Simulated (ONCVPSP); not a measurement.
## PBEsol ONCV dataset for manganese (Mn), scalar-relativistic all-electron reference.

```json
{"Element": "manganese (Mn)", "Generator": "ONCVPSP 4.0.1", "Type": "optimised norm-conserving Vanderbilt (ONCV)", "Functional": "PBEsol", "Relativity": "scalar-relativistic", "Frozen core": "[Ne]", "Valence charge": "15", "Reference configuration": "3s2 3p6 3d5.5 4s1.5", "Partial waves": "3s+4s: rc 1.55 bohr, ncon 4, nbas 6, qcut 8.6 1/bohr, 2 projectors; 3p: rc 1.10 bohr, ncon 4, nbas 7, qcut 15.9 1/bohr, 2 projectors, debl 1.5 Ha; 3d: rc 1.40 bohr, ncon 4, nbas 8, qcut 9.2 1/bohr, 3 projectors, debl 1.1 Ha; f scattering state at 0.43 Ha: rc 1.20 bohr, ncon 4, nbas 7, qcut 8.3 1/bohr, 2 projectors, debl 0.7 Ha", "Local potential": "polynomial inside 1.10 bohr (lpopt 5, dvloc0 6 Ha)", "Core correction": "Teter function fitted to the true core (icmod 2), fcfact 0.45"}
```

All-electron outer shells of the reference configuration (PBEsol, scalar-relativistic, ld1.x):

```json
{"shell": "2p", "level (eV)": "-627.14", "outermost node (bohr)": "–", "outermost maximum (bohr)": "0.19"}
{"shell": "3s", "level (eV)": "-83.31", "outermost node (bohr)": "0.34", "outermost maximum (bohr)": "0.74"}
{"shell": "3p", "level (eV)": "-52.23", "outermost node (bohr)": "0.31", "outermost maximum (bohr)": "0.75"}
{"shell": "3d", "level (eV)": "-4.91", "outermost node (bohr)": "–", "outermost maximum (bohr)": "0.76"}
{"shell": "4s", "level (eV)": "-4.60", "outermost node (bohr)": "1.06", "outermost maximum (bohr)": "2.57"}
```

Q: Does the generator finish with these settings?

A: No. ONCVPSP 4.0.1 stopped with "test_data: must have ncon+3 <= nbas <= ncon+5, l= 0": the input breaks a rule of the program on the basis size: nbas must lie between ncon + 3 and ncon + 5.

Timing: the ONCVPSP run behind this lasted 0.02 s of wall time on one thread (processor not recorded).
